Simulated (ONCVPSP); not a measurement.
**Pseudopotential generation for Pd (Z = 46): ONCV, PBE, fully relativistic.**

```json
{
 "Element": "Pd (Z = 46)",
 "Generator": "ONCVPSP 4.0.1",
 "Type": "optimised norm-conserving Vanderbilt (ONCV)",
 "Functional": "PBE",
 "Relativity": "fully relativistic",
 "Frozen core": "[Ar] 3d10 4s2",
 "Valence charge": "16",
 "Reference configuration": "4p6 4d10",
 "Partial waves": "s scattering state at 0.07 Ha: rc 1.65 bohr, ncon 4, nbas 8, qcut 3.3 1/bohr, 1 projector; 4p: rc 1.55 bohr, ncon 4, nbas 8, qcut 6.9 1/bohr, 2 projectors, debl 2 Ha; 4d: rc 1.40 bohr, ncon 3, nbas 6, qcut 6.5 1/bohr, 2 projectors, debl 1.9 Ha",
 "Local potential": "polynomial inside 0.90 bohr (lpopt 5, dvloc0 0 Ha)",
 "Core correction": "Teter function, fcfact 5.75, rcfact 1.55"
}
```

Open shells are filled in proportion to 2j + 1.

All-electron outer shells of the reference configuration (PBE, scalar-relativistic, ld1.x):

```json
{"shell": "4p", "level (eV)": "-51.20", "outermost node (bohr)": "0.46", "outermost maximum (bohr)": "0.91"}
{"shell": "4d", "level (eV)": "-4.05", "outermost node (bohr)": "0.45", "outermost maximum (bohr)": "1.10"}
```

(1) Does this generation succeed?

Results:

(1) No. ONCVPSP 4.0.1 stopped with "optimize: ERROR ps0norm > uunorm, code will stop": the continuity conditions at rc already need more norm inside rc than the all-electron wave has, so norm conservation cannot be met. It happened in the s channel.

Timing: the ONCVPSP run behind this lasted 0.59 s of wall time on one thread (processor not recorded).
